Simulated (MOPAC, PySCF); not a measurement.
[Mo(Cl)4(CH3)2], neutral singlet in the gas phase. 

Cartesian coordinates (Å):
```xyz
13

Mo    -0.0708     0.0460    -0.1807
Cl    -1.7321     0.9403     1.1690
Cl     0.8667    -0.7054    -2.1651
Cl    -1.4987    -1.7863    -0.2721
Cl     0.0892     2.1287    -1.2012
C      1.2649    -1.4715     0.6406
H      0.8811    -1.6284     1.6696
H      2.3121    -1.1238     0.6671
H      1.1762    -2.4031     0.0578
C      1.1993     1.0489     1.2831
H      2.1910     1.0857     0.7872
H      1.2602     0.4823     2.2283
H      0.8280     2.0713     1.4625
```
Charge 0, spin multiplicity 1.

All levels are single points at this geometry (PBE-D3(BJ)/def2-SVP); Pople sets use spherical d functions. Orbital energies aren't observables, and empty levels follow the basis.

SVWN5/6-31G* (LANL2DZ on Mo) in PySCF gives dipole (D) = 3.02.

Q: Estimate the dipole (D) from each of these levels: B3LYP-D3(BJ)/def2-TZVP in PySCF; TPSSh-D3(BJ)/def2-TZVP in PySCF; B3LYP/6-311+G** (LANL2DZ on Mo) in PySCF; B3LYP/6-31G* (LANL2DZ on Mo) in PySCF; B3LYP/LANL2DZ in PySCF; BP86/6-31G* (LANL2DZ on Mo) in PySCF; M06-2X/6-31G* (LANL2DZ on Mo) in PySCF; PBE/6-31G* (LANL2DZ on Mo) in PySCF; HF/6-31G* (LANL2DZ on Mo) in PySCF; AM1 in MOPAC; PM6 in MOPAC; PM7 in MOPAC.

A: 
| level | dipole (D) |
|---|---|
| B3LYP-D3(BJ)/def2-TZVP in PySCF | 2.90 |
| TPSSh-D3(BJ)/def2-TZVP in PySCF | 2.79 |
| B3LYP/6-311+G** (LANL2DZ on Mo) in PySCF | 3.29 |
| B3LYP/6-31G* (LANL2DZ on Mo) in PySCF | 3.54 |
| B3LYP/LANL2DZ in PySCF | 3.89 |
| BP86/6-31G* (LANL2DZ on Mo) in PySCF | 3.06 |
| M06-2X/6-31G* (LANL2DZ on Mo) in PySCF | 4.22 |
| PBE/6-31G* (LANL2DZ on Mo) in PySCF | 3.05 |
| HF/6-31G* (LANL2DZ on Mo) in PySCF | 5.76 |
| AM1 in MOPAC | 4.46 |
| PM6 in MOPAC | 2.57 |
| PM7 in MOPAC | 4.41 |
